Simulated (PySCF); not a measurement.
C₃H₇PSi.
Bonds: C1–C2, C2–C3 (triple), C3–Si4, Si4–P5. Hydrogens: H6, H7, H8 on C1; H9, H10 on Si4; H11, H12 on P5.

The same species was optimised twice, with GFN2-xTB and with PBE0-D3(BJ)/def2-SVP (PySCF), and the same property calculations (PySCF, gas phase) were run on both structures.

```tsv
coordinate	GFN2-xTB	PBE0-D3(BJ)/def2-SVP	change
P5–H12 (Å)	1.382	1.429	+0.047
P5–H11 (Å)	1.382	1.428	+0.046
Si4–H10 (Å)	1.466	1.493	+0.027
Si4–H9 (Å)	1.466	1.493	+0.027
C3–Si4 (Å)	1.845	1.824	-0.021
Si4–P5 (Å)	2.248	2.266	+0.018
C2≡C3 (Å)	1.207	1.220	+0.013
C1–H7 (Å)	1.090	1.101	+0.011
C1–H6 (Å)	1.090	1.101	+0.011
C1–H8 (Å)	1.090	1.101	+0.011
C1–C2 (Å)	1.445	1.450	+0.005
H9–Si4–H10 (°)	112.3	108.9	-3.4
C2–C3–Si4 (°)	175.7	178.5	+2.8
C3–Si4–P5 (°)	111.2	113.1	+1.9
Si4–P5–H12 (°)	95.1	93.3	-1.8
Si4–P5–H11 (°)	95.1	93.3	-1.8
H11–P5–H12 (°)	92.2	93.6	+1.4
C2–C1–H6 (°)	109.9	111.0	+1.1
H6–C1–H7 (°)	108.9	107.9	-1.0
```

Rotational constants: A = 7126, B = 1178, C = 1038 MHz (GFN2-xTB) against A = 7474, B = 1138, C = 1014 MHz (PBE0-D3(BJ)/def2-SVP).

On the GFN2-xTB structure: isotropic polarisability (au) 92.1 [PBE0/def2-SVPD]; HOMO (eV) -7.12 [PBE0/def2-SVPD]; LUMO (eV) -0.07 [PBE0/def2-SVPD]; dipole (D) 2.18 [PBE0/def2-SVPD].

Q: What do these properties become on the PBE0-D3(BJ)/def2-SVP structure?

A: 
| property | level | on GFN2-xTB | on PBE0-D3(BJ)/def2-SVP | change |
| --- | --- | --- | --- | --- |
| isotropic polarisability (au) | PBE0/def2-SVPD | 92.1 | 94.8 | +2.7 |
| HOMO (eV) | PBE0/def2-SVPD | -7.12 | -7.21 | -0.09 |
| LUMO (eV) | PBE0/def2-SVPD | -0.07 | -0.19 | -0.12 |
| dipole (D) | PBE0/def2-SVPD | 2.18 | 2.36 | +0.18 |
| energy, GFN2-xTB geometry as zero (kcal/mol) | PBE0/def2-SVPD | 0.0 | -2.3 | -2.3 |

The heavy atoms differ by 0.048 Å rms after alignment. Among all bonds P5–H11 and P5–H12 change most and about equally (+0.046 to +0.047 Å). Changes are differences of the printed values. Neither structure is proved a minimum here.

Shape of the structure used: `[CH3:1][C:2]#[C:3][SiH2:4][PH2:5]`: H–P5–Si4–C3 47°, H–P5–Si4–C3 -47°.

Wall times with 12 atoms in the input: PBE0-D3(BJ)/def2-SVP geometry optimisation, 39 s; TDDFT PBE0/def2-SVPD (2 runs), 12 s to 3 min each. They ran on one thread of Arm Neoverse N1 or Intel Xeon 6975P-C. This isn't a like-for-like benchmark. The hosts were shared with other jobs, which can slow a run.
